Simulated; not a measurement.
# Nudged elastic band run: Mo₄HCS₈

Input:

```yaml
crystal:
  lattice:
    - [6.36, 0.0, 0.0]
    - [-3.18, 5.507922, 0.0]
    - [0.0, 0.0, 14.15]
  atoms:
    - { symbol: Mo, position: [-0.00614631, -0.01613605, 0.17699415] }
    - { symbol: S, position: [0.29751812, 0.16581421, 0.29950977] }
    - { symbol: S, position: [0.33315047, 0.15695289, 0.07186037] }
    - { symbol: Mo, position: [0.00503019, 0.49558728, 0.17839445] }
    - { symbol: S, position: [0.33352538, 0.66321545, 0.29059096] }
    - { symbol: S, position: [0.33846361, 0.67308343, 0.06984541] }
    - { symbol: Mo, position: [0.49975311, -0.00433555, 0.18468496] }
    - { symbol: S, position: [0.87211312, 0.16581704, 0.29949742] }
    - { symbol: S, position: [0.82764492, 0.15695196, 0.0718592] }
    - { symbol: Mo, position: [0.49439361, 0.49558425, 0.17839675] }
    - { symbol: S, position: [0.82802577, 0.65221364, 0.28727528] }
    - { symbol: S, position: [0.82820311, 0.65257441, 0.06645903] }
    - { symbol: C, position: [0.08157606, 0.15936922, 0.37983216] }
    - { symbol: H, position: [0.13699356, 0.2702279, 0.44409339] }
magnetization:
  spin_polarized: true
basis:
  ecutwfc: 420.0
kpoints:
  mp_grid: { grid: [2, 2, 1] }
hamiltonian:
  xc: pbe
scf:
  occupations: { method: fermi_dirac, width: 0.05 }
  lower_state_search: "off"
neb:
  images: 5
  f_tol: 0.03
  initial_path: idpp
  max_iterations: 43
  final_atoms:
    - { symbol: Mo, position: [0.01881896, -0.00086149, 0.1781037] }
    - { symbol: S, position: [0.29322088, 0.16876181, 0.31580549] }
    - { symbol: S, position: [0.3707316, 0.18330267, 0.07787448] }
    - { symbol: Mo, position: [-0.00389887, 0.47529632, 0.18703903] }
    - { symbol: S, position: [0.34150584, 0.67620066, 0.29844328] }
    - { symbol: S, position: [0.35192853, 0.66582544, 0.0799756] }
    - { symbol: Mo, position: [0.54250965, 0.02174955, 0.18705306] }
    - { symbol: S, position: [0.80214483, 0.21563507, 0.32921846] }
    - { symbol: S, position: [0.85498221, 0.16279036, 0.07080531] }
    - { symbol: Mo, position: [0.5121203, 0.50572024, 0.19510906] }
    - { symbol: S, position: [0.84915907, 0.72470477, 0.31574275] }
    - { symbol: S, position: [0.83455958, 0.64714536, 0.07790688] }
    - { symbol: C, position: [-0.03593685, 0.05391212, 0.32023209] }
    - { symbol: H, position: [0.1848208, -0.16684993, 0.18223852] }
  order_check: true
```

Command:

```bash
$ dft run input.yaml --threads 2 --pin off --max-ram 5120MiB --backend cpu --events-out ev --progress --plain --runs-dir out
```

Output, in part (warnings, iteration lines):

```
NEB end point (image 0): max|allowed force component| = 1.714e-2 eV/Å (the criterion of neb.relax_end_points is 1.000e-2)
NEB end point (image 6): max|allowed force component| = 9.675e-3 eV/Å (the criterion of neb.relax_end_points is 1.000e-2)
NEB iter   1: max|band force component| = 3.603e0 eV/Å  barrier→ = 6.0882 eV  barrier← = 4.4846 eV  Δτ_max = 0.2000 Å  (106 SCF iters)
NEB iter   2: max|band force component| = 2.937e0 eV/Å  barrier→ = 4.3269 eV  barrier← = 2.7233 eV  Δτ_max = 0.2000 Å  (60 SCF iters)
NEB iter   3: max|band force component| = 6.025e0 eV/Å  barrier→ = 3.4199 eV  barrier← = 1.8163 eV  Δτ_max = 0.1013 Å  (61 SCF iters)
NEB iter   4: max|band force component| = 2.497e0 eV/Å  barrier→ = 3.0343 eV  barrier← = 1.4308 eV  Δτ_max = 0.2000 Å  (57 SCF iters)
NEB iter   5: max|band force component| = 1.079e0 eV/Å  barrier→ = 2.8163 eV  barrier← = 1.2127 eV  Δτ_max = 0.2000 Å  (57 SCF iters)
NEB iter   6: max|band force component| = 1.888e0 eV/Å  barrier→ = 2.7551 eV  barrier← = 1.1515 eV  Δτ_max = 0.1023 Å  (56 SCF iters)
NEB iter   7: max|band force component| = 8.580e-1 eV/Å  barrier→ = 2.6909 eV  barrier← = 1.0873 eV  Δτ_max = 0.1988 Å  (54 SCF iters)
NEB iter   8: max|band force component| = 9.295e-1 eV/Å  barrier→ = 2.5270 eV  barrier← = 0.9234 eV  Δτ_max = 0.1034 Å  (58 SCF iters)
[... lines left out ...]
NEB iter  43: max|band force component| = 1.640e-1 eV/Å  barrier→ = 3.0946 eV  barrier← = 1.4910 eV  CI = image 2  Δτ_max = 0.2000 Å  (40 SCF iters)
Error: NEB band did not converge after 43 iterations, 1 of which met `neb.f_tol` and sent the band, or an image, back on the path (`neb.climbing`): max|band force component| = 1.64e-1 eV/Å (threshold 3.0e-2); raise `neb.max_iterations` in a new run, which can start from the last band evaluated …
```

The run ended unconverged. The band force fell under the threshold earlier too, but the program's further tests of the path sent the band on. The band didn't meet its force threshold, so its energies are provisional: the largest band force was still 0.16 eV/Å, and over the last iterations the top stayed at 3.09 eV. Neighbouring images lie up to 1.9 Å apart, so the band is torn or far too coarse. Limits of this set-up: coarse k mesh, slab without dipole correction.

Final band (atoms are numbered from 1 in the order of the input):

| image | path coordinate (Å) | energy (eV) | Mo1–S8 (Å) | C13–H14 (Å) | Mo1–C13 (Å) |
| --- | --- | --- | --- | --- | --- |
| 0 | 0.00 | 0.00 | 2.42 | 1.10 | 3.03 |
| 1 | 1.62 | 0.14 | 2.44 | 1.10 | 2.51 |
| 2 | 3.24 | 3.09 | 2.47 | 1.58 | 2.13 |
| 3 | 5.09 | 1.68 | 2.53 | 2.35 | 2.08 |
| 4 | 6.94 | 2.18 | 3.24 | 2.36 | 2.13 |
| 5 | 8.79 | 2.34 | 3.19 | 2.55 | 2.09 |
| 6 | 10.64 | 1.60 | 3.20 | 3.12 | 2.10 |

Time of the run: 13 min on 2 threads of Intel(R) Xeon(R) 6975P-C (Granite Rapids), on a shared host, peak memory 1.9 GiB.
